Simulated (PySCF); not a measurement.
Here is a job for PySCF.
```python
from pyscf import gto, scf, dft

mol = gto.M(
    atom='''
N     0.001077    0.052527    0.222910
C    -0.001197    1.432479    0.079403
C     1.208708   -0.648419   -0.127111
C    -1.208487   -0.651122   -0.114799
H     0.919958    1.932558    0.313588
H    -0.921034    1.930500    0.322966
H     1.309303   -0.793595   -1.212227
H     1.206468   -1.629783    0.351068
H     2.069969   -0.085681    0.226858
H    -1.319806   -0.796534   -1.198835
H    -2.067353   -0.090307    0.247933
H    -1.199182   -1.632473    0.363322
''',
    basis='6-31g',
    charge=0,
    spin=1,
    verbose=4,
)

mf = dft.UKS(mol)
mf.xc = 'r2scan'
mf.kernel()
mf.analyze()
```

### Question
Estimate the dipole moment that R2SCAN/6-31G in PySCF returns for this input.

### Answer
1.09 D

### Question
Estimate the nuclear repulsion energy that R2SCAN/6-31G returns for this input.

### Answer
131.0176 Eh

### Question
What <S^2> does R2SCAN/6-31G give?

### Answer
0.754

### Question
Give the number of basis functions at the level R2SCAN/6-31G.

### Answer
52

### Question
Give the total energy at the level R2SCAN/6-31G.

### Answer
-173.6499 Eh

These values belong to the state on which the SCF converged, which isn't shown to be the lowest.
